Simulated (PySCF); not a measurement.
Species: trans-Pd(CN)2(CNMe)2, C6H6N4Pd (singlet state).
Bonds: Pd1–C2, Pd1–C4, Pd1–C10, Pd1–C12, C2–N3, C4–N5, N5–C6, C10–N11, C12–N13, N13–C14. Hydrogens: H7, H8, H9 on C6; H15, H16, H17 on C14.

Computed, not measured: PySCF 2.14.0, PBE0-D3(BJ)/def2-SVP geometry optimisation, gas phase, def2 core potentials past Kr.

List the bond lengths and angles at this level.

| bond | length (Å) |
| --- | --- |
| Pd1–C2, Pd1–C10 | 1.997 |
| Pd1–C4, Pd1–C12 | 1.956 |
| C2–N3, C10–N11 | 1.164 |
| C4–N5, C12–N13 | 1.159 |
| N5–C6, N13–C14 | 1.406 |
| C6–H7 and 5 like bonds | 1.099 |

Bonds in one row agree within 0.01 Å and their mean is given. A selection of angles:
| angle | degrees |
| --- | --- |
| C2–Pd1–C4 | 89.9 |
| C2–Pd1–C10 | 180.0 |
| C4–Pd1–C12 | 179.9 |
| Pd1–C2–N3 | 179.9 |
| Pd1–C4–N5 | 179.8 |
| C4–N5–C6 | 179.9 |

Pd1 (palladium bonded to 4 C) is square planar (angles from 89.9° to 180.0°). The 11 heavy atoms lie in one plane (0.002 Å rms). The C–N distances run from 1.159 Å (C12–N13) to 1.407 Å (N13–C14), a spread of 0.248 Å. The C–Pd distances run from 1.955 Å (Pd1–C4) to 1.997 Å (Pd1–C2), a spread of 0.042 Å.

Not checked by PBE0-D3(BJ)/def2-SVP frequencies.

Cost: the PBE0-D3(BJ)/def2-SVP geometry optimisation behind this (17 atoms in its input) took 2.3 min of wall time on one thread of AMD EPYC 9R45, with a peak memory of 0.95 GiB. The host was shared, so the time is rough.
